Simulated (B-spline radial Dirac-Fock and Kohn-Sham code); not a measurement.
# The L2-M45M45 Auger spectrum of Hf¹⁵⁺

System: the Hf¹⁵⁺ ion in the configuration [Kr] 4d10 4f11.

Model: Dirac-Fock (average of configuration) total-energy differences with a finite nucleus, the Breit interaction including its frequency dependence, and self-energy and vacuum-polarisation corrections. Program: an atomic code on a B-spline grid. The two-hole levels come from diagonalising the Coulomb interaction among the jj configurations; intensities are independent-particle Coulomb rates. Kinetic energies are from the vacuum level. The model has no electron correlation. Open outer shells are spectators and are not coupled to the holes.

| kinetic energy (eV) | J | leading jj holes (weight) | leading LS term (weight) | intensity (%) |
| --- | --- | --- | --- | --- |
| 6860.2 | 0 | M4M4 (0.98) | ¹S0 (0.53) | 2.2 |
| 6883.3 | 2 | M4M4 (0.99) | ³F2 (0.58) | 16.9 |
| 6928.7 | 4 | M4M5 (0.99) | ¹G4 (0.88) | 68.2 |
| 6930.0 | 1 | M4M5 (1.00) | ³P1 (1.00) | 1.1 |
| 6934.3 | 2 | M4M5 (0.99) | ³P2 (0.52) | 1.3 |
| 6943.3 | 3 | M4M5 (1.00) | ³F3 (1.00) | 8.4 |
| 6969.7 | 0 | M5M5 (0.98) | ³P0 (0.53) | 0.1 |
| 6987.7 | 2 | M5M5 (1.00) | ¹D2 (0.49) | 1.6 |
| 6996.0 | 4 | M5M5 (0.99) | ³F4 (0.88) | 0.2 |

The strongest line, by its leading LS label ¹G4, lies at 6928.7 eV. The mean weight of the leading component is 0.99 in jj and 0.71 in LS coupling, so jj labels describe these levels better.

Values without a named source are computed, but for edge energies of neutral atoms, which are taken from tables.
